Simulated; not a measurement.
Program: an electronic-structure code.

The input (input.yaml):

```yaml
crystal:
  periodic: [false, false, false]
  atoms:
    - { symbol: F, position_ang: [-1.332694, 1.443874, -1.138197] }
    - { symbol: Si, position_ang: [-0.3877, 1.219691, 0.14443] }
    - { symbol: O, position_ang: [-0.15766, -0.392864, 0.408735] }
    - { symbol: P, position_ang: [0.897065, -1.391871, -0.440903] }
    - { symbol: H, position_ang: [0.905451, 1.890041, -0.129864] }
    - { symbol: H, position_ang: [-1.081715, 1.746751, 1.336678] }
    - { symbol: H, position_ang: [1.298228, -2.211596, 0.655319] }
    - { symbol: H, position_ang: [-0.048775, -2.361225, -0.891998] }
basis:
  gaussian: { orbitals: "6-31G*" }
hamiltonian:
  xc: b3lyp
  dispersion: d4
neb:
  order_check: false
  images: 3
  f_tol: 0.03
  max_iterations: 8
  climbing: false
  final_atoms:
    - { symbol: H, position_ang: [0.00567988, -2.0110903, 0.88280977] }
    - { symbol: H, position_ang: [1.68039864, -1.34440582, -0.0978655] }
    - { symbol: H, position_ang: [-1.27645957, 0.95887734, 1.15982265] }
    - { symbol: H, position_ang: [1.00907987, 1.38723301, 0.36163197] }
    - { symbol: P, position_ang: [0.39012726, -1.83673722, -0.48930157] }
    - { symbol: O, position_ang: [-0.38392028, -0.39906656, -0.83758555] }
    - { symbol: Si, position_ang: [-0.38126869, 1.03555558, -0.01884187] }
    - { symbol: F, position_ang: [-0.95143711, 2.15243497, -1.0164699] }
  initial_path: idpp
```

Launched with:

```bash
$ dft run input.yaml --threads 1 --pin off --max-ram 2048MiB --backend cpu --events-out ev --progress --plain --runs-dir out
```

What does the program answer?

The program refused the input.

```
Error: 8 input errors — fix all and re-run
  1. invalid value for `neb.final_atoms`: atom 0 is H but atom 0 of crystal.atoms is F — the final endpoint must list the same atoms in the same order
  2. invalid value for `neb.final_atoms`: atom 1 is H but atom 1 of crystal.atoms is Si — the final endpoint must list the same atoms in the same order
  3. invalid value for `neb.final_atoms`: atom 2 is H but atom 2 of crystal.atoms is O — the final endpoint must list the same atoms in the same order
  4. invalid value for `neb.final_atoms`: atom 3 is H but atom 3 of crystal.atoms is P — the final endpoint must list the same atoms in the same order
  5. invalid value for `neb.final_atoms`: atom 4 is P but atom 4 of crystal.atoms is H — the final endpoint must list the same atoms in the same order
  6. invalid value for `neb.final_atoms`: atom 5 is O but atom 5 of crystal.atoms is H — the final endpoint must list the same atoms in the same order
  7. invalid value for `neb.final_atoms`: atom 6 is Si but atom 6 of crystal.atoms is H — the final endpoint must list the same atoms in the same order
  8. invalid value for `neb.final_atoms`: atom 7 is F but atom 7 of crystal.atoms is H — the final endpoint must list the same atoms in the same order
```

Timing: the B3LYP-D4/6-31G* path search behind this (8 atoms in its input) lasted 0.02 s of wall time on one thread of AMD EPYC 9R45 (Zen 5). The host was shared, and the program was a development build.
